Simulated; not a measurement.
`[SiH3][Zn][GaH2]` + H₂O → `[OH][Zn][SiH3]` + `[GaH3]`  (formal hydrolysis of a Zn–Ga bond)

Calculated with an electronic-structure code (gas phase, PBE0-D4/def2-TZVP geometries, no zero-point term in ΔE). CCSD(T)/CBS adds triple-zeta CCSD(T) − MP2 to the extrapolated MP2 energy (def2 sets, frozen cores). This one scheme is used for every species. DFT in def2-TZVPP. B3LYP here is the variant with VWN-RPA as its local correlation; programs differ in this. For Ga outer-core shells are correlated without core-valence functions, which leaves a few kJ/mol of doubt a bond. Scalar relativity is left out up to krypton. Each species was taken in one conformer, which may not be the lowest.

| level | ΔE (kcal/mol) |
| --- | --- |
| ωB97X-V | -4.0 |
| B3LYP | -2.3 |
| CCSD(T)/def2-SVP | -0.1 |
| MP2/CBS(def2) | -4.2 |

Q: What does CCSD(T)/CBS give? (Estimate.)

A: Computed: -2.2 kcal/mol. The listed levels differ from it by -1.8, -0.1, 2.1, -2.0 kcal/mol.

Largest T1 diagnostic among the species: 0.016.

From r2SCAN to r2SCAN0 (25 % exact exchange), in def2-TZVPP and without D4, ΔE moves by +1.8 kcal/mol. Leaving LDA and LC-ωPBE aside and taking each functional with its dispersion term where it has one, the values, not all of them listed here, spread over 5.2 kcal/mol, from B97M-V to HSE06-D4. LDA lies −1.5 kcal/mol from PBE without D4.

CCSD(T)/CBS has its own doubt, a few kJ/mol and more with outer-core shells, so smaller differences from it don't rank the levels.

Wall-clock times of runs on species here (3 to 8 atoms): CCSD(T)/def2-SVP single point (2 runs), 0.15 to 0.65 s each on 2 threads; PBE0-D4/def2-TZVP vibrational analysis (4 runs), 0.8 s to 2.5 min each on 2 to 4 threads. They ran on AMD EPYC 7R43 or Arm Neoverse V1 (where recorded). Some hosts were shared, so the times are rough. The program was a development build.
